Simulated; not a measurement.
The mendelevium ion Md+, configuration [Rn] 5f12.5 6d0.5 7s1 (fractional occupations, a model configuration).

Method: non-relativistic Kohn-Sham, r2SCAN, spin-polarised, spherical densities, point nucleus; open shells are filled with parallel spins first (spin-orbit coupling, left out, can overturn this in heavy ions); meta-GGA in the generalised Kohn-Sham scheme; relativity is left out, which matters for an element this heavy; computed with a radial shooting solver on a logarithmic mesh with Libxc functionals.

Energy parts (hartree):
total: -32036.0024
kinetic: 32030.1297
electron-nucleus: -76008.2817
Hartree: 12450.7094
exchange-correlation: -508.5598

Orbitals (lengths in bohr, moments of r in powers of bohr; r(90%) holds 90 % of the orbital's charge):
orbital  occ.  eigenvalue (hartree)      <r^2>  r(90%)
1s up       1             -4485.657  0.0002991  0.0266
1s down     1             -4485.657  0.0002991  0.0266
2s up       1             -794.1864   0.004559  0.0955
2s down     1             -794.1852   0.004559  0.0955
2p up       3             -770.5678   0.003340  0.0847
2p down     3             -770.5669   0.003340  0.0847
3s up       1             -206.7638    0.02706   0.224
3s down     1             -206.7459    0.02706   0.224
3p up       3             -194.9950    0.02458   0.217
3p down     3             -194.9788    0.02458   0.217
3d up       5             -173.0276    0.01845   0.194
3d down     5             -173.0160    0.01845   0.194
4s up       1             -54.96979     0.1173   0.459
4s down     1             -54.96709     0.1173   0.459
4p up       3             -49.32689     0.1167   0.461
4p down     3             -49.32324     0.1167   0.461
4d up       5             -38.77516     0.1133   0.462
4d down     5             -38.76904     0.1132   0.461
4f up       7             -24.06029     0.1009   0.451
4f down     7             -24.04801     0.1009   0.450
5s up       1             -12.28527     0.4755   0.917
5s down     1             -12.23718     0.4750   0.917
5p up       3              -9.95990     0.5107   0.956
5p down     3              -9.91027     0.5102   0.956
5d up       5              -5.82201     0.6108    1.06
5d down     5              -5.76980     0.6103    1.06
6s up       1              -1.81047      2.483    2.13
6s down     1              -1.78041      2.503    2.14
6p up       3              -1.17192      3.184    2.44
6p down     3              -1.14513      3.174    2.43
5f up       7              -0.90676      1.152    1.54
5f down   5.5              -0.85557      1.160    1.54
7s up       1              -0.32110      18.10    5.76
6d up     0.5              -0.31329      8.547    4.24

The highest occupied level is 6d up at -8.525 eV. Virial ratio -V/T = 2.00018. The density falls to 0.001 e/bohr^3 at r = 4.69 bohr. Summed over all electrons, <r^2> = 74.89 bohr^2, which gives a Langevin (diamagnetic) susceptibility term of -59.3 x 10^-6 cm^3/mol. The electron density at the nucleus is 7.459e+05 e/bohr^3. Spin moment in Bohr magnetons: 3.

Timing: the run behind this needed 0.37 s (wall time) on one thread (processor not recorded).
